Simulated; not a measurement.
An input meant for MgI2 (charge 0, triplet).

```yaml
crystal:
  periodic: [false, false, false]
  atoms:
    - {symbol: Mg, position_ang: [-0.002229, -0.001285, -0.000025]}
    - {symbol: I, position_ang: [-0.015317, -0.019684, 2.529642]}
    - {symbol: I, position_ang: [0.017536, 0.020969, -2.529617]}
basis:
  gaussian: {orbitals: def2-mTZVP}
magnetization: {spin_polarized: true, initial_magnetization: 2}
hamiltonian: {xc: {name: B3LYP}}
scf: {max_iter: 3}
output: {forces: true}
```

```sh
$ dft run in.yaml --threads 4 --pin off --events-out ev --progress --plain --max-ram 3916MiB
```

(1) Predict how the program answers.

## Answers

(1) The program refused the input. The input holds a key that doesn't belong there.
```
Error: invalid value for `basis.gaussian`: such a run doesn't read scf.max_iter; remove what it names
```

Cost: the run behind this (3 atoms in its input) lasted 0.05 s of wall time on 4 threads of Arm Neoverse V1. The host was shared, so the time is rough. The program was a development build.
